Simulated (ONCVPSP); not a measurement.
PBE ONCV dataset for europium, scalar-relativistic all-electron reference.

Input for ONCVPSP 4.0.1:

```
# ATOM AND REFERENCE CONFIGURATION
# atsym  z   nc   nv     iexc    psfile
  Eu 63.00    9    4        4      upf
#
#   n    l    f
    1    0    2.00
    2    0    2.00
    2    1    6.00
    3    0    2.00
    3    1    6.00
    3    2   10.00
    4    0    2.00
    4    1    6.00
    4    2   10.00
    4    3    7.00
    5    0    2.00
    5    1    6.00
    6    0    2.00
#
# PSEUDOPOTENTIAL AND OPTIMIZATION
# lmax
    3
#
#   l,   rc,      ep,       ncon, nbas, qcut
    0    2.00    0.00    3    7    7.60
    1    2.65    0.00    4    8    5.00
    2    2.10    0.35    3    6    3.90
    3    0.75    0.00    3    8   13.20
#
# LOCAL POTENTIAL
# lloc, lpopt,  rc(5),   dvloc0
    3    5    0.75    0.00
#
# VANDERBILT-KLEINMAN-BYLANDER PROJECTORs
# l, nproj, debl
    0    2    1.40
    1    3    1.70
    2    2    1.20
    3    0    2.70
#
# MODEL CORE CHARGE
# icmod, fcfact, rcfact
    3    4.75    1.45
#
# LOG DERIVATIVE ANALYSIS
# epsh1, epsh2, depsh
   -3.00    5.00    0.02
#
# OUTPUT GRID
# rlmax, drl
    6.00    0.01
#
# TEST CONFIGURATIONS
# ncnf
    4
# nvcnf
#   n    l    f
    4
    4    3    7.00
    5    0    2.00
    5    1    6.00
    6    0    1.00
#
    4
    4    3    7.00
    5    0    2.00
    5    1    6.00
    6    0    0.00
#
    4
    4    3    6.00
    5    0    2.00
    5    1    6.00
    6    0    0.00
#
    4
    4    3    7.00
    5    0    2.00
    5    1    6.00
    6    0    1.50
#
```

Command:

```bash
oncvpsp.x < Eu.dat > Eu.out
```

Output (shortened: citation, most of the input echo, consistency checks and plot data are left out):

```
ONCVPSP  (Optimized Norm-Conservinng Vanderbilt PSeudopotential)
scalar-relativistic version 4.0.1

sratom123: lschfb convergence ERROR n,l,iter=   4   3   4
```

The run stopped because the all-electron bound-state solver failed for one shell.

The run took about 0.06 s on one core of a shared server CPU.
